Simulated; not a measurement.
# Ligand exchange: CH2BrF + C2H8OSi → CH3FO + C2H7BrSi

Species: CH2BrF (bromofluoromethane) `FCBr`, singlet; C2H8OSi `CC[SiH2]O`, singlet; CH3FO `OCF`, singlet; C2H7BrSi `CC[SiH2]Br`, singlet. The partners trade Br for OH: C–Br and Si–OH bonds give way to C–OH and Si–Br.

Shapes, held fixed at every level: PBE0-D4/def2-TZVP. Flexible molecules stand in one conformer, not always the lowest. Programs: an electronic-structure code. The zero-point and thermal change to 298 K, harmonic and unscaled (PBE0-D4/def2-TZVP), is +4.9 kJ/mol.

(1) Estimate ΔH(298 K) of this reaction.

## Answers

(1) The highest level, CCSD(T)/def2-TZVPP, gives ΔH(298 K) = -12.3 kJ/mol; the levels span -46.7 to -11.6. The column of differences is taken from that level and isn't an error. No measured value is set beside it here. Relativity is left out for Br. Outer-core shells of Br are correlated, in sets that cover them unevenly.

```json
{"level": "HF/def2-SVP", "kind": "Hartree–Fock", "ΔH(298 K) (kJ/mol)": "-46.7", "less CCSD(T)/def2-TZVPP": "-34.4"}
{"level": "SPW92/def2-TZVPP", "kind": "LDA", "ΔH(298 K) (kJ/mol)": "-18.7", "less CCSD(T)/def2-TZVPP": "-6.4"}
{"level": "BHLYP-D4/def2-TZVPP", "kind": "global hybrid", "ΔH(298 K) (kJ/mol)": "-16.0", "less CCSD(T)/def2-TZVPP": "-3.7"}
{"level": "MP2/def2-SVP", "kind": "perturbation theory", "ΔH(298 K) (kJ/mol)": "-37.9", "less CCSD(T)/def2-TZVPP": "-25.6"}
{"level": "MP2/def2-TZVPP", "kind": "perturbation theory", "ΔH(298 K) (kJ/mol)": "-11.6", "less CCSD(T)/def2-TZVPP": "+0.7"}
{"level": "CCSD/def2-TZVPP", "kind": "coupled cluster or CI", "ΔH(298 K) (kJ/mol)": "-13.3", "less CCSD(T)/def2-TZVPP": "-1.0"}
{"level": "CCSD(T)/def2-TZVPP", "kind": "coupled cluster or CI", "ΔH(298 K) (kJ/mol)": "-12.3", "less CCSD(T)/def2-TZVPP": "0.0"}
```

Time and hardware: 20 timed runs behind this (inputs of 5 to 12 atoms) took 0.45 s to 1.9 min of wall time each (median 2.3 s), on 2 to 4 threads of Intel Xeon Platinum 8581C (where recorded). Of these: BHLYP-D4/def2-TZVPP single point (4 runs), 0.85 to 2.8 s each; CCSD(T)/def2-SVP single point (4 runs), 0.6 to 4.5 s each; CCSD(T)/def2-TZVPP single point (4 runs), 4.7 to 94 s each; PBE0-D4/def2-TZVP vibrational analysis (4 runs), 14 s to 1.9 min each. This isn't a like-for-like benchmark. Some hosts were shared with other jobs. The program was a development build.
